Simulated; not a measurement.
Polarisabilities and homonuclear dispersion coefficients (atomic units). Calculated with a radial shooting solver on a logarithmic mesh with Libxc functionals: non-relativistic Kohn-Sham, LDA (Slater exchange, Perdew-Wang correlation), spin-polarised, spherical densities, point nucleus; open shells are filled with parallel spins first (spin-orbit coupling, left out, can overturn this in heavy ions). Response by self-consistent Sternheimer equations with the Hartree and adiabatic LDA kernel. For heavy and open-shell atoms this level of theory can miss by tens of per cent. "Uncoupled" leaves out the induced potential. Quadrupole and octupole values are given only where no p, d or f shell is open. The Sternheimer factor gamma scales a distant field gradient at the nucleus by 1 - gamma.

species      configuration  alpha1 (bohr^3)  alpha1, uncoupled  alpha2 (bohr^5)  alpha3 (bohr^7)     C6    C8  Sternheimer gamma  recommended alpha1
Br       [Ar] 3d10 4s2 4p5            22.19              33.74                -                -  179.8     -                  -            21 +/- 1
Se       [Ar] 3d10 4s2 4p4            27.53              41.14                -                -  230.3     -                  -          28.9 +/- 1
Tc+           [Kr] 4d5 5s1            35.88              57.09                -                -  260.7     -                  -                   -
B             [He] 2s2 2p1            23.96              35.68                -                -  117.7     -                  -        20.5 +/- 0.1
Ar+           [Ne] 3s2 3p5            7.097              11.11                -                -  32.08     -                  -                   -
Te+      [Kr] 4d10 5s2 5p3            23.03              38.67                -                -  196.6     -                  -                   -
Kr                    [Kr]            18.04              27.78            112.4             1527  140.8  4612              -84.5      16.78 +/- 0.02
In       [Kr] 4d10 5s2 5p1            73.98              111.3                -                -  767.8     -                  -            65 +/- 4

Recommended values: Schwerdtfeger and Nagle, table of static dipole polarisabilities (2023 update), measured or computed.

Beside tabulated values, note that relativity, absent from the non-relativistic runs, is large for the heavy elements.

Cost: 8 timed runs behind this took 0.27 to 4.8 s of wall time each (median 1.2 s), on one thread (processor not recorded).
